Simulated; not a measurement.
Program: an electronic-structure code.

A structure relaxed at PBE0-D4/def2-TZVP, charge 0, multiplicity 1:

Cartesian coordinates in Å:
```
N -0.354 1.989 -1.537
C -0.159 1.095 -0.839
Ge 0.208 -0.382 0.324
Cl -0.405 -2.141 -0.692
Cl -0.977 -0.113 2.063
H 1.687 -0.448 0.680
```

**Question.** Give its formula and SMILES.

**Answer.** CHCl2GeN, `N#[C][GeH]([Cl])[Cl]`.

**Question.** Point group (tolerance 0.08 Å, 0.16 Å for H)?

**Answer.** Cs.

**Question.** Summarise the bond lengths by kind.

**Answer.** 1 × C–N 1.151 Å; 1 × C–Ge 1.915 Å; 2 × Cl–Ge 2.122 Å; 1 × Ge–H 1.522 Å.

Wall times of runs on this molecule (6 atoms): PBE0-D4/def2-TZVP relaxation, 7.5 s; PBE0-D4/def2-TZVP vibrational analysis, 34 s. They ran on 4 threads of AMD EPYC 9R45. The hosts were shared, and the program was a development build.
